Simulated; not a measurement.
Charge is removed step by step from the 7s up level of Ds, starting from [Rn] 5f14 6d9 7s(up 1, down 0). Method: scalar-relativistic Kohn-Sham, r2SCAN, spin-polarised, spherical densities, finite nucleus; open shells are filled with parallel spins first (spin-orbit coupling, left out, can overturn this in heavy ions); meta-GGA in the generalised Kohn-Sham scheme; Fermi nuclear charge, rms radius 6.05 fm (estimated from 0.836 A^(1/3) + 0.57 fm); computed with a radial shooting solver on a logarithmic mesh with Libxc functionals.

removed (e),E - E(0) (eV),eigenvalue (eV),E minus straight line (eV)
0,0.000,-8.886,0.000
0.25,2.431,-10.586,-0.648
0.5,5.290,-12.309,-0.868
0.75,8.583,-14.060,-0.655
1,12.317,-15.840,0.000

Removing the whole electron costs 12.317 eV by Delta-SCF, against 8.886 eV from minus the eigenvalue at the starting occupation. Slater's transition state (half an electron removed) gives 12.309 eV. Integrating minus the eigenvalue over the occupation (Janak's theorem) gives 12.327 eV. In this scalar-relativistic scheme the density is built from large components alone, so the theorem holds only approximately. The mean slope of the eigenvalue, de/dn, is 6.95 eV per electron.

Time and hardware: 5 timed runs behind this took 0.34 s of wall time each, on one thread (processor not recorded).
